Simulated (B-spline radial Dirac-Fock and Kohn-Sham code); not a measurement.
**2s emission of At**

System: the free astatine atom, configuration [Xe] 4f14 5d10 6s2 6p5.

Model: a relativistic independent-particle model: LDA orbitals of the hole state, radiative multipoles to third order, Auger rates from the Coulomb interaction with a continuum orbital, Dirac-Fock energies. Program: a B-spline atomic structure program.

```
 line  multipole  energy (eV)  rate (s⁻¹)  share (%)  tabulated share (%)
L1-L2         E1        710.8    3.77e+11     0.0152                    –
L1-L3         E1       3280.8    9.15e+13       3.68                 3.65
L1-M2         E1      13486.7    8.44e+14       33.9                 34.0
L1-M3         E1      14071.7    8.72e+14       35.0                 35.0
L1-M4         E2      14584.4    3.31e+13       1.33                 1.33
L1-M5         E2      14705.5    4.95e+13       1.99                 1.98
L1-N2         E1      16582.2    2.20e+14       8.85                 8.90
L1-N3         E1      16729.4    2.51e+14       10.1                 10.1
L1-N4         E2      16956.5    5.12e+12      0.206                0.211
L1-N5         E2      16983.9    8.14e+12      0.327                0.334
L1-O2         E1      17340.7    4.73e+13       1.90                 1.88
L1-O3         E1            –    5.37e+13       2.16                 2.13
L1-O4         E2      17447.0    7.34e+11     0.0295                    –
L1-O5         E2      17451.0    1.17e+12     0.0470                    –
L1-P2         E1      17483.1    5.03e+12      0.202                    –
L1-P3         E1      17486.5    5.28e+12      0.212                    –
```

The listed lines hold 100.0 % of the radiative rate. A dash stands for an energy that rests on an unreliable hole state. The radiative width is 1.64 eV in the length form and 1.65 eV in the velocity form; the two differ because the transition energies are not eigenvalue differences of the potential that gave the orbitals. Tabulated shares: Scofield radiative rates as tabulated in xraylib 4.2.

Values without a named source are computed, but for edge energies of neutral atoms, which are taken from tables.
